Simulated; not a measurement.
# Nudged elastic band run: BClFH3O

Input file:

```yaml
crystal:
  periodic: [false, false, false]
  atoms:
    - { symbol: B, position_ang: [-0.029407, -0.341148, 0.025717] }
    - { symbol: O, position_ang: [0.035462, -0.282432, 1.39544] }
    - { symbol: H, position_ang: [-0.856754, -0.260524, 1.795575] }
    - { symbol: Cl, position_ang: [1.491861, -0.478268, -0.858225] }
    - { symbol: H, position_ang: [-1.080749, -0.331028, -0.567855] }
    - { symbol: F, position_ang: [0.239475, 2.389934, 1.061658] }
    - { symbol: H, position_ang: [0.456712, 1.561867, 1.460791] }
basis:
  gaussian: { orbitals: def2-SVP }
hamiltonian:
  xc: blyp
neb:
  order_check: false
  images: 7
  f_tol: 0.05
  max_iterations: 6
  final_atoms:
    - { symbol: B, position_ang: [-0.15813663, 0.45035565, -0.0800346] }
    - { symbol: O, position_ang: [-0.18703185, -0.13746287, 1.5855056] }
    - { symbol: H, position_ang: [-0.35935859, 0.66998971, 2.12099104] }
    - { symbol: Cl, position_ang: [1.60560537, 0.05784758, -0.52291401] }
    - { symbol: H, position_ang: [-1.00364869, -0.21148486, -0.63773029] }
    - { symbol: F, position_ang: [-0.40699532, 1.78037838, 0.11709993] }
    - { symbol: H, position_ang: [0.76616571, -0.35122259, 1.73018333] }
  initial_path:
    images:
      - { positions_ang: [[-0.029407, -0.341148, 0.025717], [0.035462, -0.282432, 1.39544], [-0.856754, -0.260524, 1.795575], [1.491861, -0.478268, -0.858225], [-1.080749, -0.331028, -0.567855], [0.239475, 2.389934, 1.061658], [0.456712, 1.561867, 1.460791]] }
      - { positions_ang: [[-0.02180205, -0.26239227, 0.022873], [0.02640617, -0.19952068, 1.48976173], [-0.87013009, -0.25005326, 1.876855], [1.52208282, -0.37467884, -0.87198564], [-1.06778328, -0.26149324, -0.57116565], [0.26565098, 2.16565047, 0.91146287], [0.40217544, 1.44088881, 1.45529969]] }
      - { positions_ang: [[-0.01419709, -0.18363654, 0.020029], [0.01735035, -0.11660935, 1.58408345], [-0.88350618, -0.23958252, 1.95813499], [1.55230464, -0.27108968, -0.88574628], [-1.05481756, -0.19195847, -0.57447629], [0.29182696, 1.94136694, 0.76126775], [0.34763889, 1.31991062, 1.44980838]] }
      - { positions_ang: [[-0.00659214, -0.10488082, 0.01718501], [0.00829452, -0.03369803, 1.67840518], [-0.89688227, -0.22911179, 2.03941499], [1.58252646, -0.16750051, -0.89950692], [-1.04185184, -0.12242371, -0.57778694], [0.31800294, 1.71708342, 0.61107262], [0.29310233, 1.19893243, 1.44431706]] }
      - { positions_ang: [[0.00101282, -0.02612509, 0.01434101], [-0.00076131, 0.0492133, 1.77272691], [-0.91025836, -0.21864105, 2.12069498], [1.61274828, -0.06391135, -0.91326756], [-1.02888612, -0.05288895, -0.58109758], [0.34417892, 1.49279989, 0.46087749], [0.23856577, 1.07795425, 1.43882575]] }
      - { positions_ang: [[-0.03877454, 0.0929951, -0.00925289], [-0.04732894, 0.00254426, 1.72592158], [-0.77253342, 0.00351664, 2.120769], [1.61096255, -0.03347162, -0.81567917], [-1.02257676, -0.09253792, -0.59525576], [0.15638536, 1.56469451, 0.3749331], [0.37046576, 0.72066004, 1.51166515]] }
      - { positions_ang: [[-0.07856191, 0.21211528, -0.03284679], [-0.09389658, -0.04412479, 1.67911625], [-0.63480847, 0.22567433, 2.12084301], [1.60917682, -0.00303188, -0.71809078], [-1.01626741, -0.1321869, -0.60941394], [-0.0314082, 1.63658913, 0.28898871], [0.50236574, 0.36336583, 1.58450454]] }
      - { positions_ang: [[-0.11834927, 0.33123547, -0.05644069], [-0.14046422, -0.09079383, 1.63231093], [-0.49708353, 0.44783202, 2.12091703], [1.6073911, 0.02740785, -0.62050239], [-1.00995805, -0.17183588, -0.62357211], [-0.21920176, 1.70848375, 0.20304432], [0.63426573, 0.00607162, 1.65734393]] }
      - { positions_ang: [[-0.15813663, 0.45035565, -0.0800346], [-0.18703185, -0.13746287, 1.5855056], [-0.35935859, 0.66998971, 2.12099104], [1.60560537, 0.05784758, -0.52291401], [-1.00364869, -0.21148486, -0.63773029], [-0.40699532, 1.78037838, 0.11709993], [0.76616571, -0.35122259, 1.73018333]] }
```

Launched with:

```bash
$ dft run input.yaml --threads 1 --pin off --max-ram 2048MiB --backend cpu --events-out ev --progress --plain --runs-dir out
```

Output, in part (warnings, iteration lines):

```
NEB end point (image 0): max|allowed force component| = 1.146e-2 eV/Å (the criterion of neb.relax_end_points is 1.000e-2)
NEB end point (image 8): max|allowed force component| = 7.015e-3 eV/Å (the criterion of neb.relax_end_points is 1.000e-2)
NEB iter   1: max|band force component| = 2.824e1 eV/Å  barrier→ = 5.8810 eV  barrier← = 6.2900 eV  Δτ_max = 0.1992 Å  (234 SCF iters)
NEB iter   2: max|band force component| = 2.848e0 eV/Å  barrier→ = 1.1031 eV  barrier← = 1.5121 eV  Δτ_max = 0.2000 Å  (226 SCF iters)
NEB iter   3: max|band force component| = 1.817e0 eV/Å  barrier→ = 0.6734 eV  barrier← = 1.0825 eV  Δτ_max = 0.2000 Å  (215 SCF iters)
NEB iter   4: max|band force component| = 2.302e0 eV/Å  barrier→ = 0.7888 eV  barrier← = 1.1979 eV  Δτ_max = 0.0998 Å  (218 SCF iters)
NEB iter   5: max|band force component| = 1.871e0 eV/Å  barrier→ = 0.6937 eV  barrier← = 1.1028 eV  Δτ_max = 0.0996 Å  (191 SCF iters)
NEB iter   6: max|band force component| = 7.899e-1 eV/Å  barrier→ = 0.6093 eV  barrier← = 1.0184 eV  Δτ_max = 0.1679 Å  (191 SCF iters)
Error: NEB band did not converge after 6 iterations: max|band force component| = 7.90e-1 eV/Å (threshold 5.0e-2); raise `neb.max_iterations` in a new run, which can start from the last band evaluated (`neb.initial_path`, with `crystal.atoms` and `neb.final_atoms` set to its first and last images), …
```

The run ended unconverged. The band didn't meet its force threshold, so its energies are provisional: the largest band force was still 0.79 eV/Å, and over the last iterations the top moved between 0.61 and 0.79 eV. The orbitals stay closed-shell, which can raise the energy where a bond breaks towards radicals; this wasn't checked here.

Final band (atoms are numbered from 1 in the order of the input):

| image | path coordinate (Å) | energy (eV) | F6–H7 (Å) | B1–F6 (Å) | O2–H7 (Å) |
| --- | --- | --- | --- | --- | --- |
| 0 | 0.00 | 0.00 | 0.94 | 2.93 | 1.89 |
| 1 | 0.45 | 0.04 | 0.95 | 2.55 | 1.82 |
| 2 | 0.90 | 0.31 | 0.98 | 2.05 | 1.60 |
| 3 | 1.35 | 0.61 | 1.19 | 1.60 | 1.27 |
| 4 | 1.80 | -0.03 | 1.70 | 1.46 | 1.02 |
| 5 | 2.28 | -0.29 | 2.22 | 1.37 | 0.99 |
| 6 | 2.77 | -0.35 | 2.59 | 1.37 | 0.99 |
| 7 | 3.26 | -0.39 | 2.77 | 1.37 | 0.99 |
| 8 | 3.75 | -0.41 | 2.92 | 1.37 | 0.99 |

Time of the run: 88 s on 1 thread of Arm Neoverse V1 (shared host), peak memory 0.11 GiB.
